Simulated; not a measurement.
The arsenic ion As2+, 31 electrons, occupied as [Ar] 3d10 4s2 4p1. Calculated with a radial shooting solver on a logarithmic mesh with Libxc functionals: scalar-relativistic Kohn-Sham, exchange-only PBE, spin-polarised, spherical densities, finite nucleus; open shells are filled with parallel spins first; Fermi nuclear charge, rms radius 4.0968 fm.

Normalised radial functions P(r) = r R(r), r in bohr:

```
   r/bohr * 4s down, o 4p up (the largest magnitude, 0.831, reaches the edge; | marks zero, & curves that meet)
 0.001748                             o*
 0.002003                             o*
 0.002277                             o*
 0.002608                             o*
 0.002988                             o*
 0.003424                             o *
 0.003923                             o *
 0.004458                             o *
 0.005108                             o *
 0.005852                             o  *
 0.006704                             o  *
 0.007681                             o  *
   0.0088                             o  *
     0.01                             o   *
  0.01146                             o   *
  0.01313                             |o  *
  0.01504                             |o  *
  0.01723                             |o   *
  0.01958                             |o   *
  0.02244                             |o   *
  0.02571                             | o  *
  0.02945                             | o *
  0.03374                             | o *
  0.03835                             |  &
  0.04394                             |  &
  0.05034                             |*  o
  0.05767                             *    o
  0.06607                            *|    o
  0.07509                          *  |     o
  0.08603                        *    |     o
  0.09857                       *     |      o
   0.1129                      *      |      o
   0.1294                     *       |     o
   0.1482                     *       |    o
   0.1685                      *      |   o
    0.193                        *    | o
   0.2211                           * o
   0.2533                          o  |*
   0.2903                       o     |    *
   0.3299                     o       |        *
   0.3779                   o         |           *
    0.433                  o          |            *
   0.4961                  o          |            *
   0.5684                    o        |         *
    0.646                       o     |     *
   0.7401                           o*|
   0.8479                     *       |  o
   0.9714               *             |        o
    1.113         *                   |             o
    1.265    *                        |                 o
    1.449  *                          |                     o
     1.66  *                          |                       o
    1.902    *                        |                       o
    2.179        *                    |                      o
    2.497            *                |                   o
    2.838                *            |                o
    3.251                     *       |            o
    3.725                        *    |        o
    4.267                          *  |     o
    4.889                            *|  o
    5.557                            *| o
    6.366                             *o
    7.294                             &
```

4s down: eigenvalue -31.745 eV, 3 radial nodes at r = 0.0585, 0.240, 0.731 bohr, <r> = 1.81 bohr, 90 % of the charge inside 2.69 bohr. 4p up: eigenvalue -22.411 eV, 2 radial nodes at r = 0.216, 0.774 bohr, <r> = 2.17 bohr, 90 % of the charge inside 3.25 bohr.

The calculation behind this took 0.19 s on one thread (processor not recorded).
